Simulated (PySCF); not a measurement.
# Basis-set dependence of the excitation energy of Ra

Ra [Rn] 7s2 (1S) → Ra [Rn] 7s1 7p1 (3P). Calculated with PySCF 2.14 from differences of total energies of unrestricted determinants, without spin-orbit coupling. Values in eV.

```csv
basis,Hamiltonian,functions,UHF,MP2 (valence),CCSD(T) (valence)
ANO-RCC-VTZP,spin-free X2C,97,1.103,1.476,1.598
aug-cc-pwCVTZ-X2C,spin-free X2C,125,1.093,1.485,1.577
aug-cc-pVQZ-X2C,spin-free X2C,134,1.096,n/a,n/a
```

Task: Estimate the row for aug-cc-pVTZ-X2C (spin-free X2C, 100 functions).

Result: From the rows with the same Hamiltonian and similar size; the calculation gives UHF 1.10; MP2 (valence) 1.48; CCSD(T) (valence) 1.58 (eV).

Frozen in the all-electron rows: valence: [Rn].

Reference for a calculation without spin-orbit coupling: 1.908 eV (measured, between term centres; NIST).
